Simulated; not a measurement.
`CC[CH2][AlH][CH3]` → `C[CH2][AlH][CH3]` + `[CH2]` (triplet)  (formal loss of a carbene)

Computed with an electronic-structure code on PBE0-D4/def2-TZVP structures; ΔE is electronic, products minus reactants. CCSD(T)/CBS is the MP2 limit (def2-TZVPP, def2-QZVPP) plus CCSD(T) − MP2 in def2-TZVPP, frozen cores. This one scheme is used for every species. DFT in def2-TZVPP. B3LYP here is the variant with VWN-RPA as its local correlation; programs differ in this. Triplets are unrestricted, without spin–orbit coupling. Each species was taken in one conformer, which may not be the lowest.

`CC[CH2][AlH][CH3]`:

Z-matrix (Å, degrees):
```
C
C 1 1.520
H 1 1.096 2 111.2
H 1 1.094 2 110.9 3 119.6
H 1 1.093 2 112.0 3 -120.0
C 2 1.528 1 112.4 3 -61.1
H 2 1.097 1 108.9 3 176.1
H 2 1.096 1 109.1 3 61.1
Al 6 1.964 2 116.0 1 63.5
H 6 1.100 2 110.3 1 -175.2
H 6 1.098 2 110.1 1 -60.6
C 9 1.956 6 122.2 2 18.2
H 9 1.596 6 119.0 2 -163.7
H 12 1.093 9 113.5 6 5.0
H 12 1.096 9 110.4 6 -115.7
H 12 1.095 9 111.1 6 127.0
```

`C[CH2][AlH][CH3]`:

Cartesian coordinates in Å:
```
C 1.018 -0.388 -1.423
C -0.475 -0.559 -1.151
Al -1.132 0.033 0.600
C 0.043 0.807 1.957
H 1.324 0.660 -1.355
H 1.627 -0.938 -0.699
H 1.304 -0.742 -2.418
H -1.064 -0.036 -1.917
H -0.766 -1.613 -1.271
H -2.687 -0.126 0.924
H 1.085 0.884 1.637
H 0.019 0.210 2.876
H -0.297 1.809 2.240
```

`[CH2]` (triplet):

Z-matrix (Å, degrees):
```
C
H 1 1.079
H 1 1.079 2 134.9
```

| level | ΔE (kJ/mol) | difference from CCSD(T)/CBS |
| --- | --- | --- |
| LDA (SPW92) | 512.7 | 73.9 |
| BLYP-D4 | 428.9 | -9.9 |
| ωB97M-V | 440.7 | 1.9 |
| B2PLYP | 426.0 | -12.8 |
| PBE-QIDH | 434.2 | -4.6 |
| B3LYP | 416.7 | -22.1 |
| CAM-B3LYP | 427.1 | -11.7 |
| HF/def2-SVP | 294.4 | -144.4 |
| CCSD/def2-SVP | 413.8 | -25.0 |
| CCSD/CBS(def2) | 427.2 | -11.6 |
| CCSD(T)/CBS | 438.8 | 0 |

Largest T1 diagnostic among the species: 0.011.

In def2-TZVPP, CCSD(T) changes the Hartree–Fock value by +140.2 kJ/mol (the triples alone add +11.6 kJ/mol) and MP2 changes it by +153.4 kJ/mol. The D4 term adds +12.8 kJ/mol with B3LYP and +7.0 kJ/mol with PBE0; it sums over pairs of atoms, weighted by their polarisabilities, and B3LYP, whose exchange is more repulsive, gets the larger term. From PBE to PBE0 (25 % exact exchange), in def2-TZVPP and without D4, ΔE moves by −6.9 kJ/mol.

CCSD(T)/CBS has its own doubt, a few kJ/mol and more with outer-core shells, so smaller differences from it don't rank the levels.

Wall-clock times of runs on species here (3 to 16 atoms): BLYP-D4/def2-TZVPP single point (3 runs), 0.45 to 1.6 s each on 2 to 4 threads; CCSD(T)/def2-SVP single point (3 runs), 0.46 to 3.7 s each on 2 to 4 threads; CCSD(T)/def2-QZVPP single point, 5.5 s on 2 threads; wB97M-V/def2-TZVPP single point (3 runs), 1.6 to 7.5 s each on 2 to 4 threads; PBE0-D4/def2-TZVP relaxation (3 runs), 2.4 to 31 s each on 2 to 4 threads; PBE0-D4/def2-TZVP vibrational analysis (3 runs), 1.9 s to 2.2 min each on 2 to 4 threads. They ran on various AMD EPYC and Intel Xeon processors. The hosts were shared, so the times are rough. The program was a development build.
